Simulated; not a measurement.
Reactions of FH₅OSSi₂ (`O[SiH](F)[SiH2]S`).

Isolated molecules relaxed with PBE0-D4/def2-TZVP; ΔE leaves out vibrations. CCSD(T)/CBS is the MP2 limit (def2-TZVPP, def2-QZVPP) plus CCSD(T) − MP2 in def2-TZVPP, frozen cores. This one scheme is used for every species. DFT in def2-TZVPP. One conformer a species, not always the lowest.

| reaction | ωB97M-V (kJ/mol) | CCSD(T)/CBS(def2) (kJ/mol) |
| --- | --- | --- |
| `O[SiH](F)[SiH2]S` + `BC` → `CB[SiH2]S` + `O[SiH2]F` | 7 | 5 |
| `O[SiH](F)[SiH2]S` + NH₃ → `N[SiH2]S` + `O[SiH2]F` | -63 | -60 |
| `O[SiH](F)[SiH2]S` + `O[SiH](O)O` → `O[SiH](O)O[SiH](O)F` + `[SiH3]S` | -151 | -149 |
| `O[SiH](F)[SiH2]S` + `O[SiH](F)F` → `F[SiH](F)O[SiH2]S` + `O[SiH2]F` | -121 | -122 |
| `O[SiH](F)[SiH2]S` + `CN[SiH2]Cl` → `CN([SiH2]Cl)[SiH](O)F` + `[SiH3]S` | -85 | -83 |
| `O[SiH](F)[SiH2]S` + NH₃ → `N[SiH](O)F` + `[SiH3]S` | -86 | -82 |
| `O[SiH](F)[SiH2]S` + `[CH3][AlH2]` → `[CH3][AlH][SiH2]S` + `O[SiH2]F` | -9 | -15 |
| `O[SiH](F)[SiH2]S` + H–F → `O[SiH](F)F` + `[SiH3]S` | -174 | -169 |
| `O[SiH](F)[SiH2]S` + `C=N` → `C=N[SiH2]S` + `O[SiH2]F` | -51 | -49 |
| `O[SiH](F)[SiH2]S` + `CS[SiH3]` → `CS[SiH2][SiH2]S` + `O[SiH2]F` | -13 | -17 |

Largest T1 diagnostic: 0.013, for `C=N[SiH2]S`.

Wall-clock times of runs on species here: PBE0-D4/def2-TZVP vibrational analysis (15 runs), 1.2 s to 2.7 min each. They ran on 2 to 4 threads of various AMD EPYC, Arm Neoverse and Intel Xeon processors (where recorded). Some shared hosts; development build.
